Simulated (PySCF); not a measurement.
C₇H₉F₂P.
Numbering: `[CH3:1][c:2]1[c:3]([F:4])[c:5]([CH3:6])[p:7]([CH3:8])[c:9]1[F:10]` (hydrogens: H11, H12, H13 on C1; H14, H15, H16 on C6; H17, H18, H19 on C8)

All values: PBE0/pcSseg-1 (PySCF, non-relativistic), on one gas-phase PBE0-D3(BJ)/def2-SVP geometry that isn't relaxed in the solvent. The solvent is an IEF-PCM continuum (cavity from Bondi-type radii × 1.2). Only the electrostatic response of the medium enters.

Gas phase at PBE0/pcSseg-1: HOMO -6.28 eV, LUMO -1.02 eV, dipole 1.41 D.

Question: What does the continuum do to the energy, the frontier levels and the dipole at PBE0/pcSseg-1 in tetrahydrofuran and dimethylsulfoxide?

Answer: 
| solvent | ε | E(solvent) − E(gas) (kcal/mol) | polarisation term (kcal/mol) | distortion of the solute (kcal/mol) | HOMO (eV) | LUMO (eV) | dipole (D) |
| --- | --- | --- | --- | --- | --- | --- | --- |
| tetrahydrofuran | 7.426 | -2.87 | -3.18 | 0.31 | -6.26 | -0.97 | 1.84 |
| dimethylsulfoxide | 46.83 | -3.48 | -3.95 | 0.47 | -6.27 | -0.97 | 1.96 |

Polarisation term: ½ Σ q·V over the induced surface charges. Distortion: the rise of the solute's own energy as its density leaves the gas-phase optimum. From tetrahydrofuran to dimethylsulfoxide the lowering changes by a factor 1.21, Onsager's factor (ε − 1)/(2ε + 1) by 1.19 and ε itself by 6.3.

Question: Which radius a makes the point-dipole formula ΔE = −[(ε − 1)/(2ε + 1)]·μ²/a³ give the value in dimethylsulfoxide, with the gas-phase dipole?

Answer: μ = 0.553 au and |ΔE| = 0.00554 Eh give a = 1.58 Å; the farthest nucleus lies 3.55 Å from the centroid of the nuclei, so such a sphere wouldn't even hold the nuclei. The formula assumes a rigid point dipole at the centre of a sphere.

Question: Which Hirshfeld charges (PBE0/pcSseg-1) respond most in dimethylsulfoxide (means over atoms taken as equivalent)?

Answer: 
```json
{"atoms": "P7", "environment": "ring phosphorus", "gas (e)": "+0.156", "solvent (e)": "+0.143", "change": "-0.013"}
{"atoms": "F10", "environment": "fluorine bonded to C", "gas (e)": "-0.076", "solvent (e)": "-0.085", "change": "-0.009"}
{"atoms": "F4", "environment": "fluorine bonded to C", "gas (e)": "-0.070", "solvent (e)": "-0.078", "change": "-0.008"}
{"atoms": "C9", "environment": "unsaturated ring carbon", "gas (e)": "+0.020", "solvent (e)": "+0.015", "change": "-0.005"}
{"atoms": "C3", "environment": "unsaturated ring carbon", "gas (e)": "+0.070", "solvent (e)": "+0.065", "change": "-0.005"}
{"atoms": "H17/H18/H19", "environment": "methyl hydrogen", "gas (e)": "+0.047", "solvent (e)": "+0.052", "change": "+0.005"}
{"atoms": "C8", "environment": "methyl carbon", "gas (e)": "-0.154", "solvent (e)": "-0.150", "change": "+0.004"}
{"atoms": "H14/H15/H16", "environment": "methyl hydrogen", "gas (e)": "+0.044", "solvent (e)": "+0.048", "change": "+0.004"}
{"atoms": "H11/H12/H13", "environment": "methyl hydrogen", "gas (e)": "+0.048", "solvent (e)": "+0.051", "change": "+0.003"}
{"atoms": "C5", "environment": "unsaturated ring carbon", "gas (e)": "-0.085", "solvent (e)": "-0.083", "change": "+0.002"}
{"atoms": "C2", "environment": "unsaturated ring carbon", "gas (e)": "-0.038", "solvent (e)": "-0.040", "change": "-0.002"}
{"atoms": "C1", "environment": "carbon bonded to C and 3 H", "gas (e)": "-0.118", "solvent (e)": "-0.119", "change": "-0.001"}
```

Cost: 3 timed runs behind this (PBE0/pcSseg-1 NMR shielding; inputs of 19 atoms) needed 42 to 51 s of wall time each, on one thread of Arm Neoverse V2. The hosts were shared with other jobs.
